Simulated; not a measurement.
The numbers below are computed, except where a source is named.
The carbon ion C2+, configuration [He] 2s1.75 3s0.25 (fractional occupations, a model configuration).

Code: a radial shooting solver on a logarithmic mesh with Libxc functionals. Model: non-relativistic Kohn-Sham, XLYP, spin-polarised, spherical densities, point nucleus; open shells are filled with parallel spins first.

Energy parts (eV):
| part | energy |
|---|---|
| total | -987.422 |
| kinetic | 985.249 |
| electron-nucleus | -2170.772 |
| Hartree | 317.069 |
| exchange-correlation | -118.968 |

Orbitals (lengths in bohr, moments of r in powers of bohr; r(max) is where P^2 peaks):
orbital,occ.,eigenvalue (eV),<1/r>,<r^4>,r(max),<r>
1s up,1,-312.7450,5.656,0.02566,0.1738,0.2700
1s down,1,-312.5119,5.654,0.02565,0.1739,0.2701
2s up,1,-42.5908,1.081,7.908,1.108,1.342
2s down,0.75,-41.7497,1.077,8.180,1.111,1.351
3s up,0.25,-13.3919,0.3896,339.7,3.347,3.645

The highest occupied level is 3s up at -13.392 eV. The density falls to 0.001 e/bohr^3 at r = 3.12 bohr. Spin moment in Bohr magnetons: 0.5. Virial ratio -V/T = 2.00221. Summed over all electrons, <r^2> = 7.716 bohr^2, which gives a Langevin (diamagnetic) susceptibility term of -6.11 x 10^-6 cm^3/mol.

Run time: the calculation behind this took 0.08 s (wall time) on one thread (processor not recorded).
